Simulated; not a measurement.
Results of a calculation; reference values are marked as such.
Polarisability of the technetium ion Tc+, [Kr] 4d5 5s1, at imaginary frequency. Code: a radial shooting solver on a logarithmic mesh with Libxc functionals. Model: non-relativistic Kohn-Sham, LDA (Slater exchange, VWN5 correlation), spin-polarised, spherical densities, point nucleus; open shells are filled with parallel spins first (spin-orbit coupling, left out, can overturn this in heavy ions); relativity is left out, which matters for an element this heavy. Response by self-consistent Sternheimer equations with the Hartree and adiabatic LDA kernel.

| w (hartree) | alpha1(iw) (bohr^3) |
|---|---|
| 0.00266 | 35.85 |
| 0.0143 | 35.69 |
| 0.0360 | 34.84 |
| 0.0697 | 32.41 |
| 0.118 | 27.82 |
| 0.186 | 21.83 |
| 0.280 | 16.02 |
| 0.413 | 11.36 |
| 0.605 | 7.889 |
| 0.892 | 5.305 |
| 1.35 | 3.332 |
| 2.12 | 1.845 |
| 3.59 | 0.8371 |
| 6.94 | 0.2898 |
| 17.5 | 0.06729 |

Static values: alpha1 = 35.86 bohr^3 (5.313 angstrom^3; uncoupled 57.06). C6 = 260.5, triple-dipole C9 = 6246 atomic units. One-pole (London) frequency 4 C6 / (3 alpha1^2) = 0.270 hartree, against 0.439 for minus the highest occupied eigenvalue. The dipole shielding factor is 0.977, as the force sum rule N/Z = 0.977 demands.

The calculation behind this needed 2 s (wall time) on one thread (processor not recorded).
